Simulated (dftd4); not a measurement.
C6H16NSi, charge +1, singlet, at a GFN2-xTB geometry (a state made from the parent by changing its charge); dftd4 with D4 for tpssh.

Input for dftd4:
```
$ dftd4 mol.xyz --func tpssh --charge 1 --json dftd4.json --noedisp

# file mol.xyz
24

C      1.85016036     0.15275445    -1.53830907
C      1.18570532    -0.66137426    -0.43372708
C      2.17912250    -1.01257269     0.66435086
N      0.00239877     0.07577336     0.07168549
Si     0.07996878     1.20466011     1.30283793
C     -1.25109522    -0.29151950    -0.62876994
C     -1.90047098    -1.46938359     0.08974404
C     -2.22240120     0.87240290    -0.75807994
H      1.14475133     0.39315141    -2.32937202
H      2.66688671    -0.41529485    -1.97393857
H      2.25047107     1.08112412    -1.13669582
H      0.80402941    -1.59490161    -0.85620360
H      1.67101491    -1.43339755     1.52932948
H      2.87244641    -1.76064114     0.28815019
H      2.76665916    -0.14945785     0.96814951
H     -1.10762842     1.94874958     1.66226122
H      1.33828527     1.41594549     1.98548576
H     -0.95651973    -0.60103741    -1.63566481
H     -1.21569363    -2.30920528     0.17205928
H     -2.21202995    -1.17696478     1.09009438
H     -2.77587919    -1.79950592    -0.46169301
H     -2.72451172     1.08418402     0.18309408
H     -2.98948585     0.61312260    -1.48352182
H     -1.71527500     1.76663014    -1.11431718
```

The log (banner, timings and long lists left out):

```
                    ____  _____ _____     ____  _  _
      -------------|  _ \|  ___|_   _|---|  _ \| || |------------
     |             | | | | |_    | | ___ | | | | || |_           |
     |             | |_| |  _|   | ||___|| |_| |__   _|          |
     |             |____/|_|     |_|     |____/   |_|            |
     |             ===================================           |
     |            E. Caldeweyher, S. Ehlert & S. Grimme          |
     |          Mulliken Center for Theoretical Chemistry        |
     |                    University of Bonn                     |
      -----------------------------------------------------------

Rational (Becke-Johnson) damping: tpssh-D4-ATM
---------------------
  s6         1.0000
  s8         1.8590
  s9         1.0000
  a1         0.4429
  a2         4.6023
 alp        16.0000
--------------------

Dispersion energy:      -2.8340129508767E-02 Eh

[Info] JSON dump of results written to 'dftd4.json'
```
